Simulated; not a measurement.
Q: The seaborgium ion Sg2+, 104 electrons, occupied as [Rn] 5f14 6d3 7s1. All-electron calculation, scalar-relativistic Kohn-Sham, SCAN, spin-polarised, spherical densities, finite nucleus; open shells are filled with parallel spins first (spin-orbit coupling, left out, can overturn this in heavy ions); meta-GGA in the generalised Kohn-Sham scheme; Fermi nuclear charge, rms radius 5.97 fm (estimated from 0.836 A^(1/3) + 0.57 fm). Program: a radial shooting solver on a logarithmic mesh with Libxc functionals. Some entries of the table are withheld. Estimate them.

| orbital | occ. | eigenvalue (hartree) | <1/r> (bohr^-1) |
|---|---|---|---|
| 1s up | 1 | -6096.038 | 163.2 |
| 1s down | 1 | -6096.037 | 163.2 |
| 2s up | 1 | -1210.466 | 38.59 |
| 2s down | 1 | -1210.464 | 38.59 |
| 2p up | 3 | -943.4244 | 29.10 |
| 2p down | 3 | -943.4220 | 29.10 |
| 3s up | 1 | -320.2620 | 13.94 |
| 3s down | 1 | -320.2614 | 13.94 |
| 3p up | 3 | -248.1758 | 11.36 |
| 3p down | 3 | -248.1749 | 11.36 |
| 3d up | 5 | -198.9772 | 10.31 |
| 3d down | 5 | -198.9753 | 10.31 |
| 4s up | 1 | -89.18858 | 6.103 |
| 4s down | 1 | -89.18555 | 6.103 |
| 4p up | 3 | -65.75554 | 5.121 |
| 4p down | 3 | -65.75322 | 5.121 |
| 4d up | 5 | -46.91995 | 4.599 |
| 4d down | 5 | -46.91691 | 4.599 |
| 4f up | 7 | -28.68124 | 4.248 |
| 4f down | 7 | -28.67804 | 4.248 |
| 5s up | 1 | -22.15708 | 2.851 |
| 5s down | 1 | -22.15010 | 2.850 |
| 5p up | 3 | -14.53582 | 2.387 |
| 5p down | 3 | -14.53170 | 2.387 |
| 5d up | 5 | -7.86536 | 2.026 |
| 5d down | 5 | -7.86117 | 2.027 |
| 6s up | 1 | (1) | 1.233 |
| 6s down | 1 | (2) | 1.239 |
| 6p up | 3 | -2.16765 | 0.9405 |
| 6p down | 3 | -2.11226 | 0.9501 |
| 5f up | 7 | -1.77278 | 1.520 |
| 5f down | 7 | -1.75607 | 1.529 |
| 7s up | 1 | -0.84560 | 0.4777 |
| 6d up | 3 | -0.78679 | 0.6150 |

A: 
(1) 6s up eigenvalue (hartree): -3.98029
(2) 6s down eigenvalue (hartree): -3.94811

Cost: the calculation behind this took 0.4 s of wall time on one thread (processor not recorded).
